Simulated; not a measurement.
Calculated with an electronic-structure code (gas phase, PBE0-D4/def2-TZVP geometries, no zero-point term in ΔE). CBS: MP2 limit from def2 TZ/QZ plus the TZ coupled-cluster correction, frozen cores. DFT in def2-TZVPP. B3LYP here is the variant with VWN-RPA as its local correlation; programs differ in this. One conformer a species, not always the lowest.

Consider the substitution at a C–Si bond: `C=C[SiH](O)O` + `BNC` → `BN(C)C=C` + `O[SiH2]O`.

```csv
level,ΔE (kJ/mol),difference from CCSD(T)/CBS
LDA (SPW92),20.2,-17.1
PBE0-D4,34.0,-3.3
CAM-B3LYP-D4,35.0,-2.3
PBE-QIDH,34.0,-3.3
B3LYP,36.5,-0.8
BHLYP,37.3,0.0
CCSD(T)/def2-SVP,29.7,-7.6
HF/def2-TZVPP,40.8,3.5
SCS-MP2/def2-TZVPP,34.0,-3.3
HF/def2-QZVPP,40.4,3.1
CCSD(T)/CBS,37.3,0
```

Largest T1 diagnostic among the species: 0.013.

Leaving LDA and LC-ωPBE aside and taking each functional with its dispersion term where it has one, the values, not all of them listed here, spread over 8.2 kJ/mol, from revPBE-D4 to ωB97M-V. LDA lies −12.9 kJ/mol from PBE without D4. In def2-TZVPP, CCSD(T) changes the Hartree–Fock value by −4.7 kJ/mol (the triples alone add −1.8 kJ/mol) and MP2 changes it by −8.3 kJ/mol. At CCSD(T), def2-SVP lies −7.6 kJ/mol from the extrapolated value and def2-TZVPP −1.2 kJ/mol.

CCSD(T)/CBS has its own doubt, a few kJ/mol and more with outer-core shells, so smaller differences from it don't rank the levels.

Wall-clock times of runs on species here (7 to 13 atoms): LC-wPBE/def2-TZVPP single point (2 runs), 0.85 to 0.95 s each; CAM-B3LYP-D4/def2-TZVPP single point (4 runs), 0.9 to 3 s each; wB97M-V/def2-TZVPP single point (4 runs), 3 to 9.5 s each; PBE0-D4/def2-TZVP vibrational analysis (4 runs), 27 s to 2.3 min each. They ran on 4 threads of various Arm Neoverse and Intel Xeon processors. The hosts were shared, and the program was a development build.
